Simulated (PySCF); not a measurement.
[Tl(CN)2]+ relaxed at several levels

Computed with PySCF 2.14.0, def2-SVP on the ligands, density fitting, scalar-relativistic core potentials, no spin-orbit coupling, vacuum. Each row is relaxed at its own level from the same template. Distances are means of the shortest metal–ligand contacts, charges and spins Mulliken's; removal energies are rigid, with the ligand's formal charge and no counterpoise, so too large; for an anion taken off a cation in vacuum most of it is the attraction of opposite charges, and multiply charged cations can part far more cheaply with an electron moved from ligand to metal.

| level | basis on the metal | point group | M–CN (Å) | charge on M (e) | HOMO–LUMO gap (eV) | removal of one CN (eV) | strongest infrared band, degenerate modes summed (cm⁻¹) | unstable modes (below −25 cm⁻¹) |
| --- | --- | --- | --- | --- | --- | --- | --- | --- |
| PBE0 | def2-SVP with ECP60 | D∞h | 2.026 | 0.79 | 7.01 | 17.32 | 2347 | 0 |

**Question.** What does the calculation give for PBE, def2-SVP with ECP60?

**Answer.** point group: D∞h, M–CN (Å): 2.051, charge on M (e): 0.70, HOMO–LUMO gap (eV): 4.55, removal of one CN (eV): 17.08, strongest infrared band, degenerate modes summed (cm⁻¹): 2220, unstable modes (below −25 cm⁻¹): 0.
```xyz
5

Tl    0.0000    0.0000    0.6823
C     2.0511    0.0000    0.6832
N     3.2271    0.0000    0.6859
C    -2.0511    0.0000    0.6832
N    -3.2271    0.0000    0.6859
```

One start shape was tried for each, so a minimum needn't be the lowest isomer.

Run times: 8 timed runs behind this (inputs of 5 atoms) took 0.3 to 26 s of wall time each (median 8 s), on 2 threads of Arm Neoverse V2. The hosts were shared with other jobs, which can slow a run.
